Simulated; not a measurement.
Reactions of `C[CH2][In]([F])[Cl]`.

Gas-phase electronic energies from the program, PBE0-D4/def2-TZVP geometries. CBS: MP2 limit from def2 TZ/QZ plus the TZ coupled-cluster correction, frozen cores. This one scheme is used for every species. Double bonds are as drawn, so ΔE can hold a change between cis and trans. def2 core potentials past Kr. For Br, Ge, In outer-core shells are correlated without core-valence functions, which leaves a few kJ/mol of doubt a bond. Scalar relativity is left out up to krypton. One conformer a species, not always the lowest.

Q: Order these by ΔE at CCSD(T)/CBS, lowest first. (Estimate.)
A. `C[CH2][In]([F])[Cl]` + `[GeH3]/[CH]=C\Br` → `[F][In]([Cl])[GeH3]` + `CC/C=C\Br`
B. `C[CH2][In]([F])[Cl]` + CH₃OH → `C[O][In]([F])[Cl]` + `CC`
C. `C[CH2][In]([F])[Cl]` + `[NH2][Zn][OH]` → `C[O][Zn][NH2]` + `[CH3][In]([F])[Cl]`
D. `C[CH2][In]([F])[Cl]` + `O[SiH3]` → `[F][In]([Cl])[O][SiH3]` + `CC`
E. `C[CH2][In]([F])[Cl]` + `C[NH][InH2]` → `CC[N](C)[InH2]` + `[F][InH][Cl]`
F. `C[CH2][In]([F])[Cl]` + `[SiH3]N([SiH3])[Si]S` → `[F][In]([Cl])[N]([SiH3])[SiH3]` + `CC[Si]S`
G. `C[CH2][In]([F])[Cl]` + `O=C/C=C\O` → `[F][In-]1([Cl])[O]C=CC=[O+]1` + `CC`
H. `C[CH2][In]([F])[Cl]` + `F[SiH2][SiH3]` → `CC[SiH](F)[SiH3]` + `[F][InH][Cl]`

A: G (-143.6 kJ/mol), A (-61.6 kJ/mol), D (-39.9 kJ/mol), B (-20.5 kJ/mol), H (-11.3 kJ/mol), E (+44.9 kJ/mol), C (+57.6 kJ/mol), F (+71.3 kJ/mol).

Largest T1 diagnostic: 0.018, for `O=C/C=C\O`.

Wall-clock times of runs on species here (4 to 15 atoms): PBE0-D4/def2-TZVP relaxation (22 runs), 2.7 s to 1.8 min each on 2 to 8 threads, plus one NVIDIA H100 GPU for 2 of the runs; PBE0-D4/def2-TZVP vibrational analysis (21 runs), 14 s to 7.4 min each on 2 to 8 threads, plus one NVIDIA H100 GPU for 2 of the runs. They ran on various AMD EPYC, Arm Neoverse and Intel Xeon processors (where recorded). Some hosts and some GPUs were shared, and the program was a development build.
